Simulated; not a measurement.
Born–Oppenheimer molecular dynamics of GeH₇Si (9 atoms, charge 0, multiplicity 2). It starts at the highest image of a converged band. Of that band: A vibrational analysis at the climbing image gives 2 clearly imaginary modes (576i, 52i cm⁻¹): a point of higher order, so a lower path passes nearby.

The calculation used UKS B3LYP-D4/def2-SVP.

```json
{"ensemble": "NVE (velocity Verlet)", "time step": "0.5 fs", "steps asked": "200", "starting velocities drawn for": "300 K", "seed": "5532"}
```

First frame:

```xyz
9
Properties=species:S:1:pos:R:3
Ge 0.000 0.000 -0.020
H -0.001 0.000 1.691
H 1.458 0.000 -0.530
H -0.729 1.262 -0.532
H -0.728 -1.263 -0.532
Si -0.001 0.000 3.612
H -0.764 -1.190 4.091
H 1.414 -0.067 4.083
H -0.647 1.257 4.091
```

(1) How far do the bonds stretch over the last three quarters of this one trajectory? (Pairs bonded in most of those frames.)

## Answers

(1) 
| bond | mean (Å) | spread (Å) | shortest | longest |
| --- | --- | --- | --- | --- |
| Ge1–H3 | 1.555 | 0.030 | 1.51 | 1.60 |
| Ge1–H4 | 1.554 | 0.028 | 1.51 | 1.59 |
| Ge1–H5 | 1.553 | 0.018 | 1.52 | 1.58 |
| H2–Si6 | 1.529 | 0.132 | 1.33 | 1.73 |
| Si6–H7 | 1.492 | 0.011 | 1.47 | 1.51 |
| Si6–H8 | 1.494 | 0.024 | 1.46 | 1.53 |
| Si6–H9 | 1.492 | 0.006 | 1.48 | 1.50 |

Mean temperature of the second half: 467 K. The conserved energy stayed within 0.25 meV per atom of its start (net change -0.098 meV per atom), so the integration is sound. The system heated up, since it started high on the potential surface and ran downhill. A run of 0.1 ps of so small a system gives no equilibrium averages.

The run took 11 min on 2 threads of AMD EPYC 7R43 64-Core Processor (Zen 3) (shared host), peak memory 0.26 GiB.
